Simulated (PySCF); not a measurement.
Results of a calculation; reference values are marked as such.
CH7ClNSi2

CH7ClNSi2 is a small molecule (built as: Si site whose three back bonds go to CH2SiH3, Cl, H; end group NH), neutral, doublet. The structure, one conformer, was relaxed in the gas phase by PBE0-D3(BJ)/def2-SVP. No frequency run checks that it is a minimum.

SMILES: [NH][SiH](Cl)C[SiH3]

Coordinates in Å:
```
Si1     0.538   -1.184    0.358
C2     -0.656    0.099   -0.287
Si3    -0.064    1.888   -0.131
Cl4     2.442   -0.735   -0.316
N5      0.098   -2.746   -0.307
H6      0.596   -1.178    1.849
H7     -1.607   -0.012    0.262
H8     -0.864   -0.112   -1.350
H9      0.468    2.132    1.244
H10    -1.215    2.813   -0.366
H11     1.002    2.178   -1.131
H12    -0.697   -3.171    0.189
```

EPR values by unrestricted B3LYP, IGLO-III on C Cl N Si, pcH-1 on H.

(1) Predict g and the largest hyperfine couplings. Where does the spin sit?

(2) How do the isotropic couplings move with BHandHLYP?

Results:

(1) g = 2.0023, 2.0036, 2.0093. The spin sits on N5 (98 %, bonded to 1 Si + 1 H) by Mulliken populations.
| atom | isotope | isotropic (MHz) | dipolar, principal values (MHz) |
| --- | --- | --- | --- |
| N5 | 14N | 26.1 | -40.8, -40.2, 81.1 |
| H12 | 1H | -55.8 | -50.2, -8.2, 58.4 |
| Si1 | 29Si | 46.7 | -1.5, -1.0, 2.4 |
| H6 | 1H | 40.7 | -3.5, -2.6, 6.1 |
| C2 | 13C | 25.4 | -5.3, -5.1, 10.4 |
| Si3 | 29Si | -7.4 | -4.0, 1.8, 2.1 |

(2) N5 26.1 to 35.2 MHz, H12 -55.8 to -64.8 MHz, Si1 46.7 to 53.2 MHz, H6 40.7 to 31.7 MHz.

Run times: of two timed runs behind this (inputs of 12 atoms), the shorter took 1.7 min of wall time and the longer 2 min, on one thread of Intel Xeon Platinum 8175M. The hosts were shared, so the times are rough.
